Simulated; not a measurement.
`CO[SiH2]SC` + `C[O][SnH]([NH2])[F]` → `C[NH][SnH]([F])[O]C` + `CO[SiH2]S`  (substitution at a C–S bond)

Program: an electronic-structure code. Geometries: PBE0-D4/def2-TZVP. ΔE: electronic, gas phase. CCSD(T)/CBS is the MP2 limit (def2-TZVPP, def2-QZVPP) plus CCSD(T) − MP2 in def2-TZVPP, frozen cores. This one scheme is used for every species. Functionals use def2-TZVPP. B3LYP here is the variant with VWN-RPA as its local correlation; programs differ in this. Elements past krypton have def2 core potentials. For Sn outer-core shells are correlated without core-valence functions, which leaves a few kJ/mol of doubt a bond. One conformer a species, not always the lowest.

```csv
level,ΔE (kcal/mol)
PBE0-D4,10.0
B3LYP-D4,9.7
r2SCAN,10.2
MP2/def2-TZVPP,10.1
```

(1) What does CCSD(T)/CBS give? (An estimate is asked.)

Largest T1 diagnostic among the species: 0.014.

Answers

(1) The program gave: +9.5 kcal/mol. The listed levels differ from it by 0.5, 0.2, 0.7, 0.6 kcal/mol.

In def2-TZVPP, CCSD(T) changes the Hartree–Fock value by +1.1 kcal/mol (the triples alone add +0.4 kcal/mol) and MP2 changes it by +2.1 kcal/mol.

CCSD(T)/CBS has its own doubt, a few kJ/mol and more with outer-core shells, so smaller differences from it don't rank the levels.

Wall times of runs on species here: PBE0-D4/def2-TZVP vibrational analysis (3 runs), 42 s to 2.5 min each. They ran on 2 to 4 threads of AMD EPYC 7R13 or Intel Xeon 6975P-C, plus one NVIDIA H100 GPU for 2 of the runs. Shared hosts and GPUs; development build.
